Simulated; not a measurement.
Species: the cerium ion Ce4+. Configuration: [Kr] 4d9 5s2 5p6 6s1 (not the ground configuration). Calculated with a radial shooting solver on a logarithmic mesh with Libxc functionals: Dirac Kohn-Sham, PBEsol, spin-unpolarised, spherical densities, point nucleus; open shells are shared between the two j in proportion to 2j + 1.

Unscreened Slater integrals over Kohn-Sham orbitals (cm^-1). Large and small components are both included.

| integral | value |
|---|---|
| F0(6s1/2,6s1/2) | 66095 |
| F0(6s1/2,5p3/2) | 79303 |
| G1(6s1/2,5p3/2) | 7689.4 |
| F0(6s1/2,5p1/2) | 79814 |
| G1(6s1/2,5p1/2) | 7097.3 |
| F0(6s1/2,5s1/2) | 80870 |
| G0(6s1/2,5s1/2) | 4692.8 |
| F0(5p3/2,5p3/2) | 123210 |
| F2(5p3/2,5p3/2) | 66968 |
| F0(5p3/2,5p1/2) | 125490 |
| G2(5p3/2,5p1/2) | 67762 |
| F0(5p3/2,5s1/2) | 130190 |
| G1(5p3/2,5s1/2) | 87475 |
| F0(5p1/2,5p1/2) | 127960 |
| F0(5p1/2,5s1/2) | 133060 |
| G1(5p1/2,5s1/2) | 91739 |
| F0(5s1/2,5s1/2) | 139020 |

The run behind this needed 0.18 s on one thread (processor not recorded).
